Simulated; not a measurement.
Gas-phase electronic energies from the program, PBE0-D4/def2-TZVP geometries. CBS: MP2 limit from def2 TZ/QZ plus the TZ coupled-cluster correction, frozen cores. This one scheme is used for every species. Functionals use def2-TZVPP. Triplets are unrestricted, without spin–orbit coupling. Scalar relativity is left out up to krypton. Each species was taken in one conformer, which may not be the lowest.

Reaction (formal loss of a carbene): `C[S][Zn][CH3]` → `[CH2]` (triplet) + `C[S][ZnH]`

```tsv
level	ΔE (kJ/mol)
PBE-QIDH	461.8
CCSD(T)/def2-TZVPP	454.3
```

(1) What does CCSD(T)/CBS give? (Best estimate.)

Largest T1 diagnostic among the species: 0.014.

Answers

(1) The program gave: +468.5 kJ/mol. The listed levels differ from it by -6.7, -14.2 kJ/mol.

From r2SCAN to r2SCAN0 (25 % exact exchange), in def2-TZVPP and without D4, ΔE moves by −5.7 kJ/mol. In def2-TZVPP, CCSD(T) changes the Hartree–Fock value by +146.5 kJ/mol (the triples alone add +12.5 kJ/mol) and MP2 changes it by +165.0 kJ/mol.

CCSD(T)/CBS has its own doubt, a few kJ/mol, so smaller differences from it don't rank the levels.

Wall times of runs on species here (3 to 10 atoms): CCSD(T)/def2-TZVPP single point, 1 s on 2 threads; PBE0-D4/def2-TZVP vibrational analysis (3 runs), 1.9 s to 2.2 min each on 2 to 4 threads. They ran on AMD EPYC 7R13 or Arm Neoverse V2. The hosts were shared with other jobs. The program was a development build.
